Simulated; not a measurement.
Task: These are the eigenvalues of the occupied orbitals of an atom or ion with whole-number occupations (hartree). All-electron calculation, Dirac Kohn-Sham, BLYP, spin-unpolarised, spherical densities, finite nucleus; Fermi nuclear charge, rms radius of each element as measured or else 0.836 A^(1/3) + 0.57 fm. Program: a radial shooting solver on a logarithmic mesh with Libxc functionals.

1s1/2: -6533.819
2s1/2: -1309.727
2p1/2: -1274.731
2p3/2: -933.0394
3s1/2: -347.9224
3p1/2: -330.8668
3p3/2: -248.7899
3d3/2: -221.9355
3d5/2: -207.4240
4s1/2: -97.56021
4p1/2: -89.28332
4p3/2: -66.16798
4d3/2: -53.22317
4d5/2: -49.38119
4f5/2: -32.36005
4f7/2: -31.24315
5s1/2: -24.39667
5p1/2: -20.75960
5p3/2: -14.29705
5d3/2: -8.98706
5d5/2: -8.05832
6s1/2: -4.07632
6p1/2: -2.83225
5f5/2: -1.90265
5f7/2: -1.72203
6p3/2: -1.60261
7s1/2: -0.29446
6d3/2: -0.26420
6d5/2: -0.18311

Which element is it, and in what charge state? The configuration may be excited. Open shells, if any, are shared by 2j + 1.

Result: Z = 109, meitnerium, charge 0: Mt in [Rn] 5f14 6d7 7s2. The list shows which subshells hold electrons but not how many an open one holds; the 1s level, -6533.8 hartree, gives Z - s = 114.3 by -(Z - s)^2/2, which with screening and relativity narrows Z to a few neighbours, and the depths of the outer levels then fix element, charge and occupations together.

The run behind this needed 0.2 s on one thread of Arm Neoverse V2. The host was shared with other jobs.
